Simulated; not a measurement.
Results of a calculation; reference values are marked as such.
The nuclear charge of the bohrium ion Bh+ is varied continuously with 106 electrons held in [Rn] 5f14 6d4 7s2. Code: a radial shooting solver on a logarithmic mesh with Libxc functionals. Model: scalar-relativistic Kohn-Sham, LDA (Slater exchange, Perdew-Wang correlation), spin-polarised, spherical densities, point nucleus; open shells are filled with parallel spins first (spin-orbit coupling, left out, can overturn this in heavy ions). By the Hellmann-Feynman theorem dE/dZ = E(electron-nucleus)/Z, the electronic potential at the nucleus. The scalar-relativistic energy here is not variational (the density holds large components alone), so the two differ by a part that grows with Z.

| Z | E (hartree) | E(electron-nucleus)/Z (hartree) | HOMO | e(HOMO) (eV) | <r> HOMO (bohr) |
|---|---|---|---|---|---|
| 106 | -40514.8224 | -1004.32 | 6d | -4.483 | 2.321 |
| 106.1 | -40617.3264 | -1006.22 | 6d | -5.331 | 2.284 |
| 106.2 | -40720.0305 | -1008.12 | 6d | -6.205 | 2.249 |
| 106.3 | -40822.9351 | -1010.03 | 6d | -7.105 | 2.216 |
| 106.4 | -40926.0405 | -1011.95 | 6d | -8.028 | 2.185 |
| 106.5 | -41029.3473 | -1013.86 | 6d | -8.975 | 2.156 |
| 106.6 | -41132.8560 | -1015.79 | 6d | -9.945 | 2.128 |
| 106.7 | -41236.5669 | -1017.71 | 6d | -10.936 | 2.102 |
| 106.8 | -41340.4807 | -1019.64 | 6d | -11.947 | 2.078 |
| 106.9 | -41444.5978 | -1021.58 | 6d | -12.979 | 2.054 |
| 107 | -41548.9186 | -1023.52 | 6d | -14.031 | 2.031 |
| 107.1 | -41653.4438 | -1025.46 | 6d | -15.102 | 2.010 |
| 107.2 | -41758.1738 | -1027.41 | 7s | -16.129 | 2.674 |
| 107.3 | -41863.1091 | -1029.36 | 7s | -17.070 | 2.648 |
| 107.4 | -41968.2503 | -1031.32 | 7s | -18.025 | 2.622 |
| 107.5 | -42073.5978 | -1033.28 | 7s | -18.995 | 2.598 |
| 107.6 | -42179.1523 | -1035.25 | 7s | -19.978 | 2.574 |
| 107.7 | -42284.9143 | -1037.22 | 7s | -20.976 | 2.551 |
| 107.8 | -42390.8842 | -1039.20 | 7s | -21.987 | 2.528 |
| 107.9 | -42497.0628 | -1041.18 | 7s | -23.011 | 2.506 |
| 108 | -42603.4505 | -1043.16 | 7s | -24.048 | 2.485 |

The central difference of E at Z = 107 is -1044.230 hartree, to compare with the third column; the second derivative is -20.4 hartree.

Run times: 21 timed runs behind this needed 0.5 to 0.54 s of wall time each (median 0.51 s), on one thread (processor not recorded).
